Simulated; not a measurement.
Results of a calculation; reference values are marked as such.
Species: Yb6+. Configuration: [Xe] 4f(5/2: 6, 7/2: 3) 6p(1/2: 1, 3/2: 0) (not the ground configuration).

Level of theory: Dirac Kohn-Sham, BLYP, spin-unpolarised, spherical densities, finite nucleus; Fermi nuclear charge, rms radius 5.3108 fm (a radial shooting solver on a logarithmic mesh with Libxc functionals).

Energy parts (eV):
| part | energy |
|---|---|
| total | -382693.99 |
| kinetic | 425155.27 |
| electron-nucleus | -942587.41 |
| Hartree | 142641.96 |
| exchange-correlation | -7903.81 |

Orbitals (lengths in bohr, moments of r in powers of bohr):
orbital  occ.  eigenvalue (eV)      <r>  small-component weight
1s1/2       2        -61277.89  0.01966                6.90e-02
2s1/2       2        -10480.93  0.08276                1.55e-02
2p1/2       2        -10003.75  0.06873                1.55e-02
2p3/2       4        -8956.846  0.07623                1.42e-02
3s1/2       2        -2463.943   0.2163                5.02e-03
3p1/2       2        -2253.100   0.2061                4.97e-03
3p3/2       4        -2031.035   0.2202                4.58e-03
3d3/2       4        -1671.431   0.1936                4.46e-03
3d5/2       6        -1622.964   0.1979                4.36e-03
4s1/2       2        -584.8587   0.4843                1.65e-03
4p1/2       2        -499.2153   0.4909                1.57e-03
4p3/2       4        -447.6492   0.5217                1.43e-03
4d3/2       4        -306.2414   0.5411                1.25e-03
4d5/2       6        -296.6401   0.5515                1.22e-03
4f5/2       6        -121.9106   0.6218                8.75e-04
4f7/2       3        -120.1900   0.6284                8.61e-04
5s1/2       2        -152.0329    1.094                4.19e-04
5p1/2       2        -124.8831    1.177                3.63e-04
5p3/2       4        -115.6327    1.248                3.28e-04
6p1/2       1         -52.5420    2.481                1.10e-04
6p3/2       0         -50.1723    2.591                1.04e-04

The highest occupied level is 6p1/2 at -52.542 eV. The electron density at the nucleus is 1.027e+06 e/bohr^3. Summed over all electrons, <r^2> = 30.61 bohr^2, which gives a Langevin (diamagnetic) susceptibility term of -24.2 x 10^-6 cm^3/mol.

Cost: the calculation behind this took 0.23 s on one thread (processor not recorded).
